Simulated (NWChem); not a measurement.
System: GaAsH$_{6}$O; SMILES of its parts [AsH3].[OH][GaH2]

Input file for NWChem:

```
start job
memory heap 200 mb stack 900 mb global 1100 mb
geometry units angstroms noautosym nocenter noautoz
  Ga    -0.321800     1.277206    -0.093671
  H     -0.873703     1.497841     1.363386
  H     -1.150451     1.333343    -1.421383
  O      1.461675     1.493571    -0.356369
  H      1.945614     1.695587     0.450090
  As     0.131720    -1.434702    -0.074195
  H      1.174261    -1.897862     0.920837
  H      0.879240    -1.874537    -1.312406
  H     -0.759186    -2.658817     0.036604
end
basis spherical
  * library sto-3g
end
dft
  xc hfexch
  iterations 150
end
property
  shielding
end
task dft property
```

Parts of the log:

```
             Northwest Computational Chemistry Package (NWChem) 7.3.0
             --------------------------------------------------------

                             Geometry "geometry" -> ""
                             -------------------------

 Output coordinates in angstroms (scale by  1.889725989 to convert to a.u.)

  No.       Tag          Charge          X              Y              Z
 ---- ---------------- ---------- -------------- -------------- --------------
    1 Ga                  31.0000    -0.32180000     1.27720600    -0.09367100
    2 H                    1.0000    -0.87370300     1.49784100     1.36338600
    3 H                    1.0000    -1.15045100     1.33334300    -1.42138300
    4 O                    8.0000     1.46167500     1.49357100    -0.35636900
    5 H                    1.0000     1.94561400     1.69558700     0.45009000
    6 As                  33.0000     0.13172000    -1.43470200    -0.07419500
    7 H                    1.0000     1.17426100    -1.89786200     0.92083700
    8 H                    1.0000     0.87924000    -1.87453700    -1.31240600
    9 H                    1.0000    -0.75918600    -2.65881700     0.03660400

 Effective nuclear repulsion energy (a.u.)     416.1224071799

  xc_inp: hfexch multiplicative factor not found.
                              NWChem Property Module
                              ----------------------

  itol2e modified to match energy
  convergence criterion.

                                 NWChem DFT Module
                                 -----------------

 Summary of "ao basis" -> "ao basis" (spherical)
 ------------------------------------------------------------------------------
       Tag                 Description            Shells   Functions and Types
 ---------------- ------------------------------  ------  ---------------------
 Ga                          sto-3g                  8       18   4s3p1d
 H                           sto-3g                  1        1   1s
 O                           sto-3g                  3        5   2s1p
 As                          sto-3g                  8       18   4s3p1d

  itol2e modified to match energy
  convergence criterion.

            General Information
            -------------------
          SCF calculation type: DFT
          Wavefunction type:  closed shell.
          No. of atoms     :     9
          No. of electrons :    78
           Alpha electrons :    39
            Beta electrons :    39
          Charge           :     0
          Spin multiplicity:     1
          Use of symmetry is: off; symmetry adaption is: off
          Maximum number of iterations: 150
          AO basis - number of functions:    47
                     number of shells:    25
          Convergence on energy requested:  1.00D-07
          Convergence on density requested:  1.00D-05
          Convergence on gradient requested:  5.00D-04

              XC Information
              --------------
                     Hartree-Fock (Exact) Exchange  1.000

      Superposition of Atomic Density Guess
      -------------------------------------

 Sum of atomic energies:       -4186.50567204

      Non-variational initial energy
      ------------------------------

 Total energy =   -4186.245773
 1-e energy   =   -6717.313028
 2-e energy   =    2114.944848
 HOMO         =      -0.028586
 LUMO         =       0.281409

   convergence    iter        energy       DeltaE   RMS-Dens  Diis-err
 ---------------- ----- ----------------- --------- --------- ---------
 d= 0,ls=0.0,diis     1  -4187.3936594734 -4.60D+03  1.96D-02  3.76D-01
 d= 0,ls=0.0,diis     2  -4187.4724409064 -7.88D-02  5.51D-03  4.25D-02
 d= 0,ls=0.0,diis     3  -4187.4812052007 -8.76D-03  2.04D-03  2.42D-03
 d= 0,ls=0.0,diis     4  -4187.4820675152 -8.62D-04  7.64D-04  1.59D-04
 d= 0,ls=0.0,diis     5  -4187.4821911242 -1.24D-04  9.27D-04  5.66D-05
  Resetting Diis
 d= 0,ls=0.0,diis     6  -4187.4822636930 -7.26D-05  3.80D-04  8.10D-06
 d= 0,ls=0.0,diis     7  -4187.4822755926 -1.19D-05  5.79D-05  1.40D-06
 d= 0,ls=0.0,diis     8  -4187.4822766012 -1.01D-06  1.33D-04  7.47D-07
 d= 0,ls=0.0,diis     9  -4187.4822778075 -1.21D-06  3.49D-05  6.70D-08
 d= 0,ls=0.0,diis    10  -4187.4822779046 -9.71D-08  1.35D-05  1.25D-08
 d= 0,ls=0.0,diis    11  -4187.4822779197 -1.51D-08  5.90D-06  2.22D-09

         Total DFT energy =    -4187.482277919672
      One electron energy =    -6706.130388892446
           Coulomb energy =     2270.223651406041
    Exchange-Corr. energy =     -167.697947613146
 Nuclear repulsion energy =      416.122407179878

 Numeric. integr. density =        0.000000000000

                       DFT Final Molecular Orbital Analysis
                       ------------------------------------

 Vector   37  Occ=2.000000D+00  E=-2.266432D-01
              MO Center= -2.1D-01,  1.3D+00, -1.1D-01, r^2= 5.8D-01
   Bfn.  Coefficient  Atom+Function         Bfn.  Coefficient  Atom+Function
  ----- ------------  ---------------      ----- ------------  ---------------
    17      0.908441  1 Ga d  1              13     -0.271197  1 Ga pz
    25      0.194750  4 O  pz                16      0.119831  1 Ga d  0
    26      0.113760  5 H  s                 15      0.107444  1 Ga d -1
    22     -0.103986  4 O  s                 23     -0.090754  4 O  px
     9      0.068993  1 Ga pz                18      0.048424  1 Ga d  2

 Vector   38  Occ=2.000000D+00  E=-2.195058D-01
              MO Center= -2.3D-01,  1.2D+00, -1.1D-01, r^2= 6.5D-01
   Bfn.  Coefficient  Atom+Function         Bfn.  Coefficient  Atom+Function
  ----- ------------  ---------------      ----- ------------  ---------------
    18      0.839031  1 Ga d  2              16      0.367964  1 Ga d  0
    10     -0.227858  1 Ga s                 24      0.210581  4 O  py
    12     -0.152011  1 Ga py                14      0.143456  1 Ga d -2
    36      0.122087  6 As s                 38      0.120797  6 As py
    19      0.092399  2 H  s                 22      0.075767  4 O  s

 Vector   39  Occ=2.000000D+00  E=-2.131290D-01
              MO Center= -3.1D-01,  1.3D+00, -9.3D-02, r^2= 4.5D-01
   Bfn.  Coefficient  Atom+Function         Bfn.  Coefficient  Atom+Function
  ----- ------------  ---------------      ----- ------------  ---------------
    16      0.824894  1 Ga d  0              18     -0.352722  1 Ga d  2
    11      0.342202  1 Ga px                14     -0.187550  1 Ga d -2
    17     -0.131293  1 Ga d  1              22     -0.104151  4 O  s
    23     -0.101711  4 O  px                15      0.091173  1 Ga d -1
     7     -0.084881  1 Ga px                10     -0.084198  1 Ga s

 Vector   40  Occ=0.000000D+00  E= 3.025150D-01
              MO Center= -3.3D-01,  2.8D-01, -4.7D-02, r^2= 3.8D+00
   Bfn.  Coefficient  Atom+Function         Bfn.  Coefficient  Atom+Function
  ----- ------------  ---------------      ----- ------------  ---------------
    12      0.912338  1 Ga py                36      0.540162  6 As s
    47     -0.506928  9 H  s                 37     -0.440790  6 As px
    24     -0.263476  4 O  py                 8     -0.227809  1 Ga py
    10     -0.206632  1 Ga s                 39      0.111263  6 As pz
    33      0.108086  6 As px                38      0.077757  6 As py

[...]

          -----------------------------------------
          Chemical Shielding Tensors (GIAO, in ppm)
          -----------------------------------------

                                NWChem CPHF Module
                                ------------------

  scftype          =     RHF
  nclosed          =       39
  nopen            =        0
  variables        =      312
  # of vectors     =        3
  tolerance        = 0.10D-03
  level shift      = 0.00D+00
  max iterations   =       50
  max subspace     =       30

 SCF residual:    2.5617573276027702E-005

Iterative solution of linear equations
  No. of variables      312
  No. of equations        3
  Maximum subspace       30
        Iterations       50
       Convergence  1.0D-04

   iter   nsub   residual    time
   ----  ------  --------  ---------
     1      3    1.22D+00       6.1
     2      6    3.31D-01       6.7
     3      9    1.72D-01       7.4
     4     12    4.09D-02       8.2
     5     15    1.77D-02       8.8
     6     18    9.00D-03       9.5
     7     21    4.79D-03      10.2
     8     24    8.88D-04      10.8
     9     27    2.43D-04      11.4
    10     30    7.02D-05      12.1

      Atom:    1  Ga
        Diamagnetic
   2612.5589     -0.6765     -0.1885
     -0.6765   2616.3093      0.0080
     -0.1885      0.0080   2610.3040

        Paramagnetic
  -1043.1375     33.4912    -76.9739
     33.4912   -780.5355    -25.9059
    -76.9739    -25.9059  -1275.7638

        Total Shielding Tensor
   1569.4214     32.8148    -77.1624
     32.8148   1835.7738    -25.8979
    -77.1624    -25.8979   1334.5401

           isotropic =    1579.9118
          anisotropy =     393.5331

          Principal Components and Axis System
                 1           2           3
             1842.2672   1586.4661   1311.0020

      1         0.1390      0.9491      0.2825
      2         0.9877     -0.1535      0.0297
      3        -0.0715     -0.2749      0.9588

      Atom:    2  H
        Diamagnetic
     27.0785     -1.8541     -6.8845
     -1.8541     27.3553      3.7162
     -6.8845      3.7162     40.0531

        Paramagnetic
      1.3013      1.1393      4.4877
      1.1393      3.3906     -3.8787
      4.4877     -3.8787     -4.3764

        Total Shielding Tensor
     28.3798     -0.7147     -2.3968
     -0.7147     30.7458     -0.1626
     -2.3968     -0.1626     35.6767

           isotropic =      31.6008
          anisotropy =       7.1898

          Principal Components and Axis System
                 1           2           3
               36.3940     30.9101     27.4983

      1        -0.2872     -0.2080      0.9350
      2         0.0088      0.9755      0.2197
      3         0.9578     -0.0713      0.2784

      Atom:    3  H
        Diamagnetic
     30.1764     -1.6600      9.3697
     -1.6600     27.1003     -1.8981
      9.3697     -1.8981     37.4708

        Paramagnetic
     -2.1542      1.6012     -5.4786
      1.6012      2.1281      2.5872
     -5.4786      2.5872     -3.3094

        Total Shielding Tensor
     28.0221     -0.0588      3.8911
     -0.0588     29.2283      0.6891
      3.8911      0.6891     34.1613

           isotropic =      30.4706
          anisotropy =       8.4431

          Principal Components and Axis System
                 1           2           3
               36.0994     29.2171     26.0953

      1         0.4319     -0.1398      0.8910
      2         0.0863      0.9898      0.1134
      3         0.8978     -0.0280     -0.4395

      Atom:    4  O
        Diamagnetic
    399.5794      9.1521      3.5638
      9.1521    356.5856      3.4422
      3.5638      3.4422    370.0977

        Paramagnetic
    -97.4927    -36.4424      0.1001
    -36.4424    170.0383     10.8905
      0.1001     10.8905    138.4337

        Total Shielding Tensor
    302.0868    -27.2902      3.6638
    -27.2902    526.6239     14.3327
      3.6638     14.3327    508.5314

           isotropic =     445.7474
          anisotropy =     136.4024

          Principal Components and Axis System
                 1           2           3
              536.6823    501.8788    298.6810

      1        -0.0969      0.0760      0.9924
      2         0.8920     -0.4357      0.1204
      3         0.4415      0.8969     -0.0256

      Atom:    5  H
        Diamagnetic
     37.0070      5.2139      9.9115
      5.2139     23.9771      3.8411
      9.9115      3.8411     32.8555

        Paramagnetic
      2.0525     -2.1077     -3.3614
     -2.1077      6.6094     -0.6557
     -3.3614     -0.6557      6.1254

        Total Shielding Tensor
     39.0594      3.1062      6.5501
      3.1062     30.5865      3.1854
      6.5501      3.1854     38.9809

           isotropic =      36.2089
          anisotropy =      15.8741

          Principal Components and Axis System
                 1           2           3
               46.7917     32.4713     29.3638

      1         0.6830     -0.7097     -0.1725
      2         0.2647      0.0204      0.9641
      3         0.6807      0.7042     -0.2018

      Atom:    6  As
        Diamagnetic
   2851.6342      0.6296      0.1078
      0.6296   2855.2642     -0.2755
      0.1078     -0.2755   2851.6302

        Paramagnetic
   -235.4877      6.1757      1.1472
      6.1757   -300.4421      3.8668
      1.1472      3.8668   -234.1526

        Total Shielding Tensor
   2616.1465      6.8053      1.2551
      6.8053   2554.8220      3.5913
      1.2551      3.5913   2617.4777

           isotropic =    2596.1487
          anisotropy =      34.2157

          Principal Components and Axis System
                 1           2           3
             2618.9592   2615.5966   2553.8904

      1         0.6126      0.7830     -0.1074
      2         0.1088      0.0510      0.9927
      3         0.7828     -0.6199     -0.0539

      Atom:    7  H
        Diamagnetic
     33.6652     -4.5803      9.6149
     -4.5803     27.6109     -4.7970
      9.6149     -4.7970     32.9986

        Paramagnetic
     -0.2197      0.2408     -1.2509
      0.2408      0.6690      0.4775
     -1.2509      0.4775     -1.3781

        Total Shielding Tensor
     33.4455     -4.3394      8.3640
     -4.3394     28.2799     -4.3195
      8.3640     -4.3195     31.6204

           isotropic =      31.1153
          anisotropy =      18.4531

          Principal Components and Axis System
                 1           2           3
               43.4173     25.8600     24.0685

      1         0.6861      0.3873     -0.6158
      2        -0.3746      0.9137      0.1573
      3         0.6236      0.1228      0.7720

      Atom:    8  H
        Diamagnetic
     28.6314     -3.1510     -8.5082
     -3.1510     27.4813      5.6280
     -8.5082      5.6280     37.8594

        Paramagnetic
      0.1451      0.1589      0.7695
      0.1589      0.2358      0.0378
      0.7695      0.0378     -1.9911

        Total Shielding Tensor
     28.7765     -2.9920     -7.7387
     -2.9920     27.7171      5.6658
     -7.7387      5.6658     35.8683

           isotropic =      30.7873
          anisotropy =      18.9657

          Principal Components and Axis System
                 1           2           3
               43.4311     25.2928     23.6380

      1        -0.4915      0.4640      0.7369
      2         0.3767      0.8763     -0.3005
      3         0.7852     -0.1299      0.6055

      Atom:    9  H
        Diamagnetic
     31.3626     10.2825     -0.8960
     10.2825     38.3955     -1.3195
     -0.8960     -1.3195     24.0611

        Paramagnetic
     -0.6260     -1.2990      0.2363
     -1.2990     -0.5050      0.3056
      0.2363      0.3056      0.8693

        Total Shielding Tensor
     30.7366      8.9835     -0.6597
      8.9835     37.8905     -1.0139
     -0.6597     -1.0139     24.9305

           isotropic =      31.1859
          anisotropy =      19.3104

          Principal Components and Axis System
                 1           2           3
               44.0594     24.8565     24.6416

      1         0.5601      0.1246      0.8190
      2         0.8260     -0.0087     -0.5636
      3        -0.0631      0.9922     -0.1077
```

Level: Hartree-Fock/STO-3G, GIAO. STO-3G and 3-21G are far too small for this property and stand as cheap habits. All runs use the structure optimised with PBE0/def2-SVP. The printed shielding anisotropy is the first printed principal value minus the mean of the other two.
